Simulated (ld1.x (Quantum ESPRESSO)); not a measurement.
## Logarithmic derivatives: Dy (Z = 66), TM

- Element: Dy
- Generator: ld1.x (Quantum ESPRESSO) 7.5
- Type: norm-conserving Troullier–Martins (Kleinman–Bylander form)
- Functional: LDA (PZ)
- Relativity: scalar-relativistic
- Frozen core: [Kr] 4d10 5s2
- Valence charge: 18
- Reference configuration: 4f10 5p6 5d0 6s1 6p1
- Partial waves: 5p (bound): rc 2.10 bohr; 5d (bound, empty): rc 2.70 bohr; 4f (bound): rc 1.30 bohr; 6s (bound): rc 2.55 bohr
- Local potential: the s channel
- Core correction: a·sin(br)/r model core, default radius (core density twice the valence density)

Occupied shells without a wave of their own: 6p. They enter only through the test configuration that unscreens the potential, and ld1.x also counts them in the model core charge.

The phase is arctan(r·u′/u) with u = r·R(r), unwrapped; energies in Ry, scanned from -4 to 5 Ry. A pole is an energy at which the radial function vanishes at the test radius. The pseudo phase is shifted by a multiple of π to meet the all-electron one at the reference energy, and phase errors are pseudo minus all-electron; the curves can meet again beyond the range given. Levels narrower than the energy grid can be missing from the lists of poles.

```csv
channel,radius (bohr),reference energy (Ry),"poles, all-electron","poles, pseudo",unbroken range about the reference energy with phases within 0.05 rad,phase error 1 Ry above the reference energy (rad)
s,2.94,-0.35,"-3.68, 2.25","1.00, 3.82",-3.4 to 0.0,-0.132
p,2.94,-1.98,"-1.84, 3.60",-1.84,below -0.6,+0.028
d,2.94,-0.18,0.60,0.66,below 1.4,+0.022
f,2.94,-0.35,"-0.32, 3.41",-0.32,-0.4 to 0.0,+0.142
```

ld1.x takes every shell without a wave as core, so the model core holds the 6p electrons as well and exchange and correlation see them twice. This cancels in the reference configuration, but the file is broken for other ones, and its errors say nothing about a proper core correction.

Phases in the f channel:

```json
{"E (Ry)": "-4.00", "all-electron": "1.412", "pseudo": "1.414"}
{"E (Ry)": "-3.52", "all-electron": "1.403", "pseudo": "1.406"}
{"E (Ry)": "-3.04", "all-electron": "1.393", "pseudo": "1.396"}
{"E (Ry)": "-2.56", "all-electron": "1.380", "pseudo": "1.385"}
{"E (Ry)": "-2.08", "all-electron": "1.364", "pseudo": "1.370"}
{"E (Ry)": "-1.60", "all-electron": "1.342", "pseudo": "1.352"}
{"E (Ry)": "-1.12", "all-electron": "1.311", "pseudo": "1.326"}
{"E (Ry)": "-0.64", "all-electron": "1.244", "pseudo": "1.271"}
{"E (Ry)": "-0.16", "all-electron": "-1.829", "pseudo": "-1.793"}
{"E (Ry)": "0.32", "all-electron": "-1.964", "pseudo": "-1.885"}
{"E (Ry)": "0.80", "all-electron": "-2.158", "pseudo": "-1.965"}
{"E (Ry)": "1.28", "all-electron": "-2.729", "pseudo": "-2.094"}
{"E (Ry)": "1.76", "all-electron": "-3.925", "pseudo": "-2.353"}
{"E (Ry)": "2.24", "all-electron": "-4.415", "pseudo": "-2.956"}
{"E (Ry)": "2.72", "all-electron": "-4.588", "pseudo": "-3.793"}
{"E (Ry)": "3.20", "all-electron": "-4.681", "pseudo": "-4.228"}
{"E (Ry)": "3.68", "all-electron": "-4.747", "pseudo": "-4.420"}
{"E (Ry)": "4.16", "all-electron": "-4.808", "pseudo": "-4.522"}
{"E (Ry)": "4.64", "all-electron": "-4.881", "pseudo": "-4.586"}
```

Time and hardware: the calculation behind this took 2.9 s of wall time on one thread (processor not recorded).
